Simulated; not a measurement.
Results of a calculation; reference values are marked as such.
All-electron atom: the curium ion Cm+ in [Rn] 5f7 7s2 (the NIST ground configuration). Level of theory: Dirac Kohn-Sham, AM05, spin-unpolarised, spherical densities, finite nucleus; open shells fill j = l - 1/2 first; Fermi nuclear charge, rms radius 5.8153 fm (a radial shooting solver on a logarithmic mesh with Libxc functionals).

X-ray form factor f0, the Fourier transform of the density (f0(0) = 95):

| sin(theta)/lambda (1/angstrom) | f0 (electrons) |
|---|---|
| 0.05 | 93.624 |
| 0.1 | 90.145 |
| 0.15 | 85.726 |
| 0.2 | 81.090 |
| 0.25 | 76.513 |
| 0.3 | 72.130 |
| 0.4 | 64.286 |
| 0.5 | 57.798 |
| 0.6 | 52.416 |
| 0.8 | 43.897 |
| 1 | 37.423 |
| 1.25 | 31.171 |
| 1.5 | 26.171 |
| 2 | 18.994 |

Run time: the calculation behind this needed 0.2 s on one thread of AMD EPYC 7R43. The host was shared with other jobs.
